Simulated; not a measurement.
Isolated molecules relaxed with PBE0-D4/def2-TZVP; ΔE leaves out vibrations. CCSD(T)/CBS is the MP2 limit (def2-TZVPP, def2-QZVPP) plus CCSD(T) − MP2 in def2-TZVPP, frozen cores. This one scheme is used for every species. DFT in def2-TZVPP. def2 core potentials past Kr. For Zr outer-core shells are correlated without core-valence functions, which leaves a few kJ/mol of doubt a bond.

Reaction (ligand exchange at a Zr–C bond): `C#[C][Zr]([Cl])([Cl])[C]#C` + H–F → `C#[C][Zr]([F])([Cl])[Cl]` + `C#C`

| level | ΔE (kcal/mol) |
| --- | --- |
| r2SCAN0-D4 | -36.9 |
| ωB97X-V | -39.7 |
| ωB97M-V | -38.4 |
| MP2/CBS(def2) | -33.7 |

Task: What does CCSD(T)/CBS give? (An estimate is asked.)

Result: Computed: -35.1 kcal/mol. The listed levels differ from it by -1.8, -4.6, -3.3, 1.4 kcal/mol.

Largest T1 diagnostic among the species: 0.016.

Leaving LDA and LC-ωPBE aside and taking each functional with its dispersion term where it has one, the values, not all of them listed here, spread over 4.6 kcal/mol, from CAM-B3LYP-D4 to PBE-QIDH. At CCSD(T), def2-SVP lies −4.0 kcal/mol from the extrapolated value and def2-TZVPP +0.9 kcal/mol. In def2-TZVPP, CCSD(T) changes the Hartree–Fock value by +4.3 kcal/mol (the triples alone add +1.0 kcal/mol) and MP2 changes it by +5.7 kcal/mol.

CCSD(T)/CBS has its own doubt, a few kJ/mol and more with outer-core shells, so smaller differences from it don't rank the levels.

Wall-clock times of runs on species here (2 to 9 atoms): PBE0-D4/def2-TZVPP single point (4 runs), 0.15 to 5.5 s each; r2SCAN0-D4/def2-TZVPP single point (4 runs), 0.45 to 9.5 s each; wB97M-V/def2-TZVPP single point (4 runs), 0.55 to 19 s each; CCSD(T)/def2-TZVPP single point (4 runs), 0.25 s to 9.1 min each. They ran on 2 to 4 threads of Arm Neoverse V1 or Arm Neoverse V2 (where recorded). Some hosts were shared, so the times are rough. The program was a development build.
